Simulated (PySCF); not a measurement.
# A series of related molecules

Level of theory: TDDFT CAM-B3LYP/aug-cc-pVDZ circular dichroism and optical rotation, one conformer, gas phase in PySCF 2.14.0. Geometry: GFN2-xTB.

Each molecule in one low-energy conformer. The parent is C#C[C@@H]1C=C(F)[C@@H]1Br.

The calculation is non-relativistic, which matters for the atoms heavier than Zn.

Task: How does the specific rotation at 589.3 nm (origin-invariant length gauge) change along this series?
- C#C[C@@H]1C=C(F)[C@@H]1Br (base)
- C#C[C@H]1C=C(F)[C@@H]1Br (diastereomer)

Result: 
| molecule | [α]589 (deg dm⁻¹ (g/mL)⁻¹) | S1 (eV) | R(S1), velocity form (10⁻⁴⁰ esu² cm²) |
| --- | --- | --- | --- |
| C#C[C@@H]1C=C(F)[C@@H]1Br | +75.4 | 5.81 | -7.2 |
| C#C[C@H]1C=C(F)[C@@H]1Br | +516.6 | 5.83 | +8.9 |

The specific rotation at 589.3 nm (origin-invariant length gauge) is lowest for C#C[C@@H]1C=C(F)[C@@H]1Br and highest for C#C[C@H]1C=C(F)[C@@H]1Br.

Of two timed runs behind this (inputs of 12 atoms), the shorter took 2.2 min of wall time and the longer 2.6 min, on one thread of Arm Neoverse V1. The hosts were shared with other jobs, which can slow a run.
